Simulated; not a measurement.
Consider the formal exchange of groups at a B–Al bond: `[BH2][AlH][S]C` + `[F][InH2]` → `[BH2][InH][F]` + `C[S][AlH2]`.

Isolated molecules relaxed with PBE0-D4/def2-TZVP; ΔE leaves out vibrations. CBS: MP2 limit from def2 TZ/QZ plus the TZ coupled-cluster correction, frozen cores. Functionals use def2-TZVPP. Elements past krypton have def2 core potentials. For In outer-core shells are correlated without core-valence functions, which leaves a few kJ/mol of doubt a bond. Each species was taken in one conformer, which may not be the lowest.

```json
{"level": "LDA (SPW92)", "ΔE (kcal/mol)": "-4.8"}
{"level": "PBE-D4", "ΔE (kcal/mol)": "-4.6"}
{"level": "CAM-B3LYP-D4", "ΔE (kcal/mol)": "-5.2"}
{"level": "B2PLYP", "ΔE (kcal/mol)": "-6.1"}
{"level": "LC-ωPBE", "ΔE (kcal/mol)": "-4.6"}
{"level": "MP2/def2-TZVPP", "ΔE (kcal/mol)": "-7.1"}
{"level": "CCSD/def2-TZVPP", "ΔE (kcal/mol)": "-5.6"}
{"level": "SCS-MP2/def2-QZVPP", "ΔE (kcal/mol)": "-6.8"}
```

Q: What does CCSD(T)/CBS give? (Estimate.)

A: The calculation gave: -5.9 kcal/mol. The listed levels differ from it by 1.1, 1.3, 0.7, -0.2, 1.3, -1.2, 0.3, -0.9 kcal/mol.

Largest T1 diagnostic among the species: 0.016.

At CCSD(T), def2-SVP lies +1.5 kcal/mol from the extrapolated value and def2-TZVPP +0.4 kcal/mol. Leaving LDA and LC-ωPBE aside and taking each functional with its dispersion term where it has one, the values, not all of them listed here, spread over 1.7 kcal/mol, from B2PLYP to revPBE-D4.

CCSD(T)/CBS has its own doubt, a few kJ/mol and more with outer-core shells, so smaller differences from it don't rank the levels.

Wall times of runs on species here (4 to 10 atoms): revPBE-D4/def2-TZVPP single point (4 runs), 0.8 to 3 s each; CAM-B3LYP-D4/def2-TZVPP single point (4 runs), 0.95 to 5.5 s each; PBE0-D4/def2-TZVP relaxation (4 runs), 6 s to 1.7 min each; PBE0-D4/def2-TZVP vibrational analysis (4 runs), 18 s to 3.2 min each. They ran on 2 threads of various AMD EPYC and Intel Xeon processors (where recorded). Some hosts were shared with other jobs. The program was a development build.
